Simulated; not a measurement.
Mulliken charges of CH3FInNS (`C=[N][In]([F])[SH]`) from r2SCAN/def2-TZVPP (PBE0-D4/def2-TZVP geometry).

```
atom   x (Å)   y (Å)   z (Å)  charge (e)
  C1  -1.787  -0.106   0.660       0.027
  N2  -1.081  -0.165  -0.385      -0.390
 In3   0.948   0.088  -0.109       0.917
  F4   1.378   0.377   1.783      -0.495
  S5   2.803   0.100  -1.557      -0.331
  H6  -2.875  -0.235   0.566       0.060
  H7  -1.423   0.063   1.683       0.089
  H8   2.037  -0.121  -2.640       0.123
```

Task: By hand: the dipole of these point charges (1 e Å = 4.8032 D).

Result: Σ q r = (-0.416, -0.101, -0.440) e Å, of length 0.614 e Å = 2.95 D.

Task: How does the dipole of the full density compare? (Best estimate.)

Result: the program gave: (-0.365, -0.075, -0.280) e Å, 2.24 D; the point charges give 1.32 times that, at 9° from its direction.

Point charges leave out the atoms' own dipoles, such as those of lone pairs, and Mulliken's split depends on the basis, so the two needn't agree.

Wall times of runs on this molecule (8 atoms): PBE0-D4/def2-TZVPP single point, 2.9 s; PBE0-D4/def2-TZVP relaxation, 56 s; PBE0-D4/def2-TZVP vibrational analysis, 2 min. They ran on 4 threads of Arm Neoverse V1. The hosts were shared, so the times are rough. The program was a development build.
